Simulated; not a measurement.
Reaction (substitution at a C–C bond): `C=CC([SiH3])=S` + NH₃ → `NC([SiH3])=S` + ethylene

Isolated molecules relaxed with PBE0-D4/def2-TZVP; ΔE leaves out vibrations. CBS: MP2 limit from def2 TZ/QZ plus the TZ coupled-cluster correction, frozen cores. This one scheme is used for every species. DFT in def2-TZVPP. B3LYP here is the variant with VWN-RPA as its local correlation; programs differ in this. One conformer a species, not always the lowest.

`C=CC([SiH3])=S`:

```xyz
11

C     1.621    1.218    0.935
C     0.897    0.502    0.073
C    -0.415   -0.068    0.367
Si   -1.327   -1.074   -0.951
S    -1.207    0.083    1.785
H     1.250    1.417    1.935
H     2.590    1.616    0.660
H     1.289    0.315   -0.924
H    -0.527   -1.139   -2.209
H    -2.629   -0.423   -1.233
H    -1.542   -2.448   -0.438
```

NH₃:

Cartesian coordinates in Å:
```
N -0.203 -0.131 -0.146
H -0.549 0.242 0.730
H 0.561 -0.756 0.079
H 0.191 0.645 -0.664
```

`NC([SiH3])=S`:

```xyz
9

N    -0.204   -0.955    1.203
C    -0.118    0.262    0.660
Si    0.207    0.439   -1.196
S    -0.276    1.662    1.505
H    -0.378   -1.046    2.193
H    -0.102   -1.789    0.650
H     1.477    1.176   -1.383
H    -0.930    1.163   -1.806
H     0.324   -0.911   -1.827
```

`C=C`:

```xyz
6

C     0.518    0.112    0.396
C    -0.518   -0.112   -0.396
H     0.956   -0.678    0.997
H     0.972    1.094    0.476
H    -0.956    0.678   -0.997
H    -0.972   -1.094   -0.476
```

| level | ΔE (kJ/mol) |
| --- | --- |
| ωB97M-V | -35.3 |
| r2SCAN | -38.6 |
| PBE0 | -39.2 |
| B3LYP | -40.4 |
| MP2/def2-TZVPP | -20.7 |
| MP2/def2-QZVPP | -20.8 |
| SCS-MP2/def2-QZVPP | -23.3 |
| HF/CBS(def2) | -45.0 |

What does CCSD(T)/CBS give? (Estimate.)

The program gave: -23.0 kJ/mol. The listed levels differ from it by -12.3, -15.6, -16.2, -17.4, 2.3, 2.2, -0.3, -22.0 kJ/mol.

Largest T1 diagnostic among the species: 0.018.

The D4 term adds +5.8 kJ/mol with B3LYP and +3.4 kJ/mol with PBE0; it sums over pairs of atoms, weighted by their polarisabilities, and B3LYP, whose exchange is more repulsive, gets the larger term. In def2-TZVPP, CCSD(T) changes the Hartree–Fock value by +21.7 kJ/mol (the triples alone add +3.8 kJ/mol) and MP2 changes it by +24.1 kJ/mol.

CCSD(T)/CBS has its own doubt, a few kJ/mol and more with outer-core shells, so smaller differences from it don't rank the levels.

Wall times of runs on species here (4 to 11 atoms): B97M-V/def2-TZVPP single point (3 runs), 1.2 to 12 s each on 2 threads; PBE0-D4/def2-TZVPP single point (4 runs), 0.46 to 4.2 s each on 2 to 4 threads; CCSD(T)/def2-QZVPP single point (2 runs), 7 to 10 s each on 2 threads, plus one NVIDIA H100 GPU for one of the runs; PBE0-D4/def2-TZVP vibrational analysis (3 runs), 7.5 s to 2.5 min each on 2 threads; MP2/def2-QZVPP single point (2 runs), 25 to 30 s each on 2 to 4 threads; CCSD(T)/def2-TZVPP single point (4 runs), 1.6 s to 2.1 min each on 2 to 4 threads. They ran on AMD EPYC 7R13 or Arm Neoverse V1. The hosts and some GPUs were shared with other jobs. The program was a development build.
